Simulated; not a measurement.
The numbers below are computed, except where a source is named.
The polonium ion Po3+, 81 electrons, occupied as [Xe] 4f14 5d8 6s2 6p1 7s2 (not the ground configuration).

Level of theory: scalar-relativistic Kohn-Sham, LDA (Slater exchange, Perdew-Wang correlation), spin-polarised, spherical densities, finite nucleus; open shells are filled with parallel spins first (spin-orbit coupling, left out, can overturn this in heavy ions); Fermi nuclear charge, rms radius 5.5628 fm (a radial shooting solver on a logarithmic mesh with Libxc functionals).

Energy parts (Ry):
total: -44336.0814
kinetic: 50417.4959
electron-nucleus: -110645.5557
Hartree: 16670.0415
exchange-correlation: -778.0630

Orbitals (lengths in bohr, moments of r in powers of bohr; <r^-3> diverges for s and p1/2; r(max) is where P^2 peaks):
orbital,occ.,eigenvalue (Ry),r(max),<1/r>,<r^-3>
1s up,1,-6849.433,0.009489,105.1,-
1s down,1,-6849.430,0.009489,105.1,-
2s up,1,-1239.632,0.05530,24.71,-
2s down,1,-1239.612,0.05530,24.71,-
2p up,3,-1058.909,0.04623,21.53,32540
2p down,3,-1058.890,0.04623,21.53,32540
3s up,1,-303.7572,0.1560,9.153,-
3s down,1,-303.7451,0.1560,9.153,-
3p up,3,-252.2813,0.1566,8.237,7618
3p down,3,-252.2685,0.1566,8.238,7618
3d up,5,-201.1689,0.1275,7.717,911.1
3d down,5,-201.1520,0.1275,7.717,911.1
4s up,1,-73.51580,0.3497,3.958,-
4s down,1,-73.49337,0.3497,3.958,-
4p up,3,-56.63651,0.3698,3.546,1903
4p down,3,-56.61374,0.3698,3.546,1903
4d up,5,-37.54898,0.3748,3.194,202.6
4d down,5,-37.52265,0.3749,3.194,202.7
4f up,7,-16.57688,0.3340,2.817,42.22
4f down,7,-16.54603,0.3339,2.819,42.28
5s up,1,-16.38750,0.7511,1.706,-
5s down,1,-16.28038,0.7502,1.710,-
5p up,3,-11.50055,0.8351,1.475,388.7
5p down,3,-11.37993,0.8341,1.478,390.4
5d up,5,-5.97116,0.9805,1.171,30.65
5d down,3,-5.84229,0.9795,1.172,30.71
6s up,1,-4.12752,1.660,0.7251,-
6s down,1,-4.01961,1.662,0.7217,-
6p up,1,-2.93086,1.954,0.6021,68.51
6p down,0,-2.83812,1.962,0.5958,66.80
6d up,0,-1.65677,2.651,0.4354,4.459
6d down,0,-1.60288,2.706,0.4236,4.149
7s up,1,-1.57269,3.533,0.3504,-
7s down,1,-1.54716,3.579,0.3447,-
7p up,0,-1.20969,4.183,0.3001,19.13
7p down,0,-1.19311,4.236,0.2971,18.76

The highest occupied level is 7s down at -21.050 eV. The configuration is held as typed, so some empty levels lie below it. The density falls to 0.001 e/bohr^3 at r = 5.02 bohr. The spin density at the nucleus is -3.62 e/bohr^3 (1s -1.17, 2s -2.32, 3s -0.09, 4s 1.48, 5s -13.76, 6s 6.26, 7s 5.98). Spin moment in Bohr magnetons: 3. The electron density at the nucleus is 3.473e+06 e/bohr^3 (large components only). Summed over all electrons, <r^2> = 67.86 bohr^2, which gives a Langevin (diamagnetic) susceptibility term of -53.7 x 10^-6 cm^3/mol.

Run time: the run behind this needed 0.3 s of wall time on one thread (processor not recorded).
